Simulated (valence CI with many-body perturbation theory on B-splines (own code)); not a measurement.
## Ts85+: electric-dipole lines

Level of theory: valence CI with perturbative core correlation (CI+MBPT): four valence electrons over a frozen Dirac-Fock core [Ar] 3d10, a basis of 11 s, 11 p, 10 d, 8 f, 5 g, 2 h functions for each j, with the one-electron correlation potential Σ1 (screened to all orders), the two-electron term Σ2, the three-electron term Σ3, Breit, model QED; selected single and double excitations, second order for the rest, scaled by the run's own slope (own B-spline code, finite nucleus).

No measured spectrum was set against this ion. As an estimate, large intervals hold to a few tenths of a per cent, small ones and those within an open d or f shell to about a per cent. Among the levels kept, up to 350 cm⁻¹ of a level comes from second order outside the variational space, and about a tenth of that is noise between levels of different J, which matters for small intervals. The list stops below the first excitations out of the core. The start configuration was taken from a lighter ion of the sequence.

Lines 1 to 50 of 580 in falling wavelength, among levels below 27756 × 10³ cm⁻¹, chosen from the strongest by gf and those to the six lowest levels. Wavelengths and rates use the calculated energies. Electric multipoles are in the length gauge with retardation, E1 and E2 with the static RPA response of the core. Weak lines are less certain than strong ones. Lines between different terms over intervals too small for the method are left out, as are lines whose strength nearly cancels. The highest levels of a list are the least certain.

Levels are named by their leading jj configuration (3d3/2^4 stands for four electrons in 3d with j = 3/2), which in mixed levels can hold well under half, so a name can repeat and another be missing. Letters in brackets count levels of one name in rising energy.

```csv
λ vac (nm),Upper,Lower,A (s⁻¹),S (a.u.) with core polarisation,S without
7.553,(4s 4p1/2 4d3/2^2) J=2 [a],(4s^2 4d3/2^2) J=2,5.56e+09,5.92e-03,6.22e-03
7.288,(4s 4p1/2 4p3/2 4d3/2) J=1 [a],(4s^2 4p3/2 4d3/2) J=0,3.42e+09,1.96e-03,2.06e-03
7.276,(4s 4p1/2 4p3/2 4d3/2) J=0 [a],(4s^2 4p3/2 4d3/2) J=1,5.00e+09,9.51e-04,1.00e-03
7.256,(4s 4p1/2 4p3/2 4d3/2) J=2 [a],(4s^2 4p3/2 4d3/2) J=1,4.31e+09,4.06e-03,4.27e-03
7.189,(4s 4p1/2 4p3/2 4d3/2) J=2 [a],(4s^2 4p3/2 4d3/2) J=3,1.01e+09,9.30e-04,9.79e-04
7.113,(4s 4p1/2 4p3/2 4d3/2) J=1 [a],(4s^2 4p3/2 4d3/2) J=2,3.15e+09,1.68e-03,1.77e-03
6.854,(4s 4p1/2 4p3/2 4d3/2) J=3 [a],(4s^2 4p3/2 4d3/2) J=2,1.43e+10,1.59e-02,1.68e-02
6.773,(4s 4p1/2 4d3/2^2) J=3,(4s^2 4d3/2^2) J=2,3.16e+10,3.40e-02,3.57e-02
6.647,(4s 4p1/2^2 4d3/2) J=1,(4s^2 4p1/2 4d3/2) J=1,6.65e+09,2.89e-03,3.04e-03
6.599,(4p1/2^2 4p3/2 4d3/2) J=2,(4s 4p1/2 4p3/2 4d3/2) J=1 [d],1.02e+10,7.23e-03,7.60e-03
6.522,(4s 4p1/2 4p3/2 4d5/2) J=3 [a],(4s^2 4p3/2 4d5/2) J=3,3.31e+09,3.18e-03,3.33e-03
6.514,(4s 4p1/2 4p3/2 4d5/2) J=4 [a],(4s^2 4p3/2 4d5/2) J=4,9.72e+09,1.19e-02,1.25e-02
6.385,(4s 4p1/2 4d3/2^2) J=1 [a],(4s^2 4d3/2^2) J=0,2.18e+10,8.39e-03,8.80e-03
6.369,(4p1/2^2 4p3/2 4d3/2) J=1,(4s 4p1/2 4p3/2 4d3/2) J=0 [b],8.61e+09,3.29e-03,3.46e-03
6.366,(4p1/2^2 4p3/2 4d3/2) J=0,(4s 4p1/2 4p3/2 4d3/2) J=1 [d],1.63e+10,2.08e-03,2.18e-03
6.366,(4s 4p1/2^2 4d3/2) J=2,(4s^2 4p1/2 4d3/2) J=1,3.42e+10,2.18e-02,2.29e-02
6.364,(4s 4p1/2 4p3/2 4d3/2) J=4,(4s^2 4p3/2 4d3/2) J=3,3.80e+10,4.35e-02,4.57e-02
6.339,(4s 4p1/2 4p3/2^2) J=2 [a],(4s^2 4p3/2^2) J=2,7.31e+09,4.60e-03,4.83e-03
6.315,(4s 4p1/2 4d3/2^2) J=1 [b],(4s^2 4d3/2^2) J=0,1.81e+10,6.76e-03,7.10e-03
6.271,(4s 4p1/2 4p3/2 4d5/2) J=2 [b],(4s^2 4p3/2 4d5/2) J=1,3.10e+09,1.89e-03,1.98e-03
6.267,(4p1/2^2 4p3/2 4d3/2) J=1,(4s 4p1/2 4p3/2 4d3/2) J=2 [d],2.34e+09,8.52e-04,8.95e-04
6.266,(4s 4p1/2 4p3/2 4d5/2) J=3 [b],(4s^2 4p3/2 4d5/2) J=3,4.22e+09,3.58e-03,3.77e-03
6.231,(4p1/2^2 4p3/2 4d3/2) J=3,(4s 4p1/2 4p3/2 4d3/2) J=2 [d],2.49e+10,2.08e-02,2.19e-02
6.219,(4s 4p1/2 4p3/2 4d5/2) J=2 [a],(4s^2 4p3/2 4d5/2) J=2,4.08e+09,2.42e-03,2.55e-03
6.119,(4s 4p1/2 4p3/2 4d5/2) J=4 [b],(4s^2 4p3/2 4d5/2) J=3,1.30e+10,1.33e-02,1.39e-02
6.012,(4s 4p1/2 4p3/2 4d3/2) J=2 [b],(4s^2 4p3/2 4d3/2) J=1,1.25e+10,6.72e-03,7.04e-03
5.941,(4s 4p1/2 4p3/2 4d5/2) J=1 [b],(4s^2 4p3/2 4d5/2) J=1,2.45e+09,7.62e-04,8.02e-04
5.908,(4s 4p1/2 4p3/2 4d5/2) J=3 [a],(4s^2 4p3/2 4d5/2) J=2,1.35e+10,9.59e-03,1.01e-02
5.902,(4s 4p1/2 4p3/2 4d5/2) J=5,(4s^2 4p3/2 4d5/2) J=4,4.98e+10,5.56e-02,5.84e-02
5.891,(4s 4p1/2^2 4f5/2) J=2,(4s^2 4p1/2 4f5/2) J=2,2.08e+10,1.05e-02,1.10e-02
5.888,(4s 4p1/2 4p3/2 4d3/2) J=2 [b],(4s^2 4p3/2 4d3/2) J=2,3.91e+10,1.97e-02,2.07e-02
5.842,(4s 4p1/2 4p3/2 4d3/2) J=3 [b],(4s^2 4p3/2 4d3/2) J=3,2.10e+09,1.44e-03,1.51e-03
5.837,(4s 4p1/2 4d3/2^2) J=1 [a],(4s^2 4d3/2^2) J=2,3.01e+10,8.87e-03,9.30e-03
5.811,(4p1/2^2 4p3/2 4d3/2) J=2,(4s 4p1/2 4p3/2 4d3/2) J=2 [c],1.31e+10,6.37e-03,6.68e-03
5.810,(4s 4p1/2 4p3/2 4d3/2) J=1 [b],(4s^2 4p3/2 4d3/2) J=0,3.78e+10,1.10e-02,1.15e-02
5.795,(4s 4p1/2 4p3/2^2) J=3,(4s^2 4p3/2^2) J=2,5.14e+10,3.46e-02,3.63e-02
5.793,(4s 4p1/2 4p3/2 4d5/2) J=4 [c],(4s^2 4p3/2 4d5/2) J=3,3.96e+10,3.42e-02,3.59e-02
5.789,(4s 4p1/2^2 4p3/2) J=2,(4s^2 4p1/2 4p3/2) J=2,4.55e+10,2.18e-02,2.29e-02
5.789,(4s 4p1/2^2 4f5/2) J=3,(4s^2 4p1/2 4f5/2) J=2,6.42e+10,4.30e-02,4.50e-02
5.778,(4s 4p1/2 4d3/2^2) J=1 [b],(4s^2 4d3/2^2) J=2,2.32e+10,6.62e-03,6.95e-03
5.767,(4s 4p1/2 4p3/2 4d3/2) J=3 [b],(4s^2 4p3/2 4d3/2) J=2,2.74e+10,1.82e-02,1.91e-02
5.740,(4s 4p1/2^2 4d5/2) J=3,(4s^2 4p1/2 4d5/2) J=3,4.48e+10,2.93e-02,3.07e-02
5.726,(4s 4p1/2 4p3/2 4d3/2) J=2 [c],(4s^2 4p3/2 4d3/2) J=1,2.95e+10,1.37e-02,1.44e-02
5.722,(4p1/2^2 4p3/2 4d3/2) J=2,(4s 4p1/2 4p3/2 4d3/2) J=1 [b],1.25e+10,5.77e-03,6.06e-03
5.709,(4p1/2^2 4p3/2^2) J=2,(4s 4p1/2 4p3/2^2) J=1 [b],1.49e+10,6.84e-03,7.19e-03
5.699,(4s 4p1/2 4p3/2 4d3/2) J=1 [b],(4s^2 4p3/2 4d3/2) J=2,1.73e+10,4.73e-03,4.97e-03
5.698,(4s 4p1/2 4p3/2 4d3/2) J=1 [c],(4s^2 4p3/2 4d3/2) J=1,6.03e+10,1.65e-02,1.73e-02
5.698,(4s 4p1/2 4p3/2 4d5/2) J=3 [b],(4s^2 4p3/2 4d5/2) J=2,4.24e+10,2.71e-02,2.84e-02
5.685,(4s 4p1/2 4p3/2 4d3/2) J=2 [c],(4s^2 4p3/2 4d3/2) J=3,9.58e+09,4.34e-03,4.56e-03
5.665,(4s 4p1/2^2 4d5/2) J=3,(4s^2 4p1/2 4d5/2) J=2,6.06e+10,3.81e-02,4.00e-02
```

Run time: the run behind this took 70 s (wall time) on one thread of AMD EPYC 9R45 (Zen 5). The host was shared with other jobs, which can slow a run.
